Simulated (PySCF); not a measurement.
Choosing a molecule for a target property.

Species are written as SMILES; each is one conformer at its optimised geometry, gas phase, non-relativistic unless stated. Electronic properties by PySCF.

Dipoles, sizes and rotational constants follow the conformer. The torsions of the flexible species, by atom-mapped SMILES:
- `[CH3:1][P:2]([CH2:3][SiH3:4])[C:5]([F:6])([F:7])[F:8]`: C1–P2–C3–Si4 -77°, C1–P2–C5–F6 -50°
- `[NH2:1][C:2](=[S:3])[CH2:4][CH:5]([F:6])[F:7]`: N1–C2–C4–C5 78°, C2–C4–C5–F6 178°, H–N1–C2–S3 4°, H–N1–C2–S3 171°
- `[O:1]=[C:2]([Cl:3])[C:4]([F:5])([F:6])[F:7]`: O1–C2–C4–F5 -120°
- `[CH3:1][N:2]([CH3:3])[SiH2:4][CH:5]=[O:6]`: C1–N2–Si4–C5 -42°, N2–Si4–C5–O6 146°
- `[CH3:1]/[N:2]=[CH:3]/[CH2:4][O:5][SiH3:6]`: N2–C3–C4–O5 -149°, C3–C4–O5–Si6 173°
- `[CH3:1][C:2](=[O:3])[N:4]([CH3:5])[SiH3:6]`: C1–C2–N4–C5 0°

(1) Wanted: electronic spatial extent ⟨r²⟩ about the centre of nuclear charge below 1000 bohr² (CAM-B3LYP/def2-SVPD) and lowest triplet excitation (Tamm–Dancoff) above 2.7 eV (TDA CAM-B3LYP/def2-SVPD), at GFN2-xTB geometries. Which candidate meets both?
A. `O=C(Cl)C(F)(F)F`
B. `NC(=S)CC(F)F`
C. `CP(C[SiH3])C(F)(F)F`
D. `CN(C)[SiH2]C=O`

(2) Wanted: dipole moment between 2 D and 3 D (CAM-B3LYP/def2-SVPD) and HOMO–LUMO gap above 9 eV (CAM-B3LYP/def2-SVPD), at GFN2-xTB geometries. Which candidate meets both?
A. `CN(C)[SiH2]C=O`
B. `FC(C(Cl)=O)(F)F`
C. `[SiH3]OC/C=N/C`
D. `C(P(C(F)(F)F)C)[SiH3]`

(3) Wanted: HOMO energy below -8 eV (CAM-B3LYP/def2-SVPD) and static isotropic polarisability above 80 au (CAM-B3LYP/def2-SVPD), at GFN2-xTB geometries. Which candidate meets both?
A. `O=C(Cl)C(F)(F)F`
B. `NC(=S)CC(F)F`
C. `CP(C[SiH3])C(F)(F)F`
D. `C/N=C/CO[SiH3]`

(4) Wanted: lowest singlet excitation below 3.3 eV (TDDFT CAM-B3LYP/def2-SVPD) and smallest rotational constant above 1 GHz (GFN2-xTB), at GFN2-xTB geometries. Which candidate meets both?
A. `CN(C)[SiH2]C=O`
B. `CC(=O)N(C)[SiH3]`
C. `CP(C[SiH3])C(F)(F)F`
D. `O=C(Cl)C(F)(F)F`
E. `NC(=S)CC(F)F`
F. `C/N=C/CO[SiH3]`

## Answers

(1) A. Computed values:
| species | electronic spatial extent ⟨r²⟩ about the centre of nuclear charge | lowest triplet excitation (Tamm–Dancoff) |
| --- | --- | --- |
| O=C(Cl)C(F)(F)F | 768 bohr² | 4.30 eV |
| CN(C)[SiH2]C=O | 907 bohr² | 2.48 eV |
| NC(=S)CC(F)F | 1043 bohr² | 3.02 eV |
| CP(C[SiH3])C(F)(F)F | 1606 bohr² | 5.19 eV |

(2) D. Computed values:
| species | dipole moment | HOMO–LUMO gap |
| --- | --- | --- |
| [SiH3]OC/C=N/C | 0.69 D | 9.54 eV |
| FC(C(Cl)=O)(F)F | 1.05 D | 9.85 eV |
| C(P(C(F)(F)F)C)[SiH3] | 2.56 D | 9.65 eV |
| CN(C)[SiH2]C=O | 3.36 D | 7.68 eV |

(3) C. Computed values:
```
            species  HOMO energy  static isotropic polarisability
    O=C(Cl)C(F)(F)F    -11.20 eV                          44.2 au
CP(C[SiH3])C(F)(F)F     -8.87 eV                          90.9 au
     C/N=C/CO[SiH3]     -8.71 eV                          76.5 au
       NC(=S)CC(F)F     -7.82 eV                          70.2 au
```

(4) A. Computed values:
```csv
species,lowest singlet excitation,smallest rotational constant
CN(C)[SiH2]C=O,3.17 eV,1.344 GHz
NC(=S)CC(F)F,3.35 eV,1.039 GHz
O=C(Cl)C(F)(F)F,4.88 eV,1.476 GHz
C/N=C/CO[SiH3],5.13 eV,0.905 GHz
CC(=O)N(C)[SiH3],5.91 eV,1.668 GHz
CP(C[SiH3])C(F)(F)F,6.47 eV,0.720 GHz
```

Timing: 6 timed runs behind this (TDDFT CAM-B3LYP/def2-SVPD; inputs of 7 to 16 atoms) took 17 to 79 s of wall time each (median 54 s), on one thread of Arm Neoverse V1 or Intel Xeon at 2.7 GHz (where recorded). Some hosts were shared, so the times are rough.
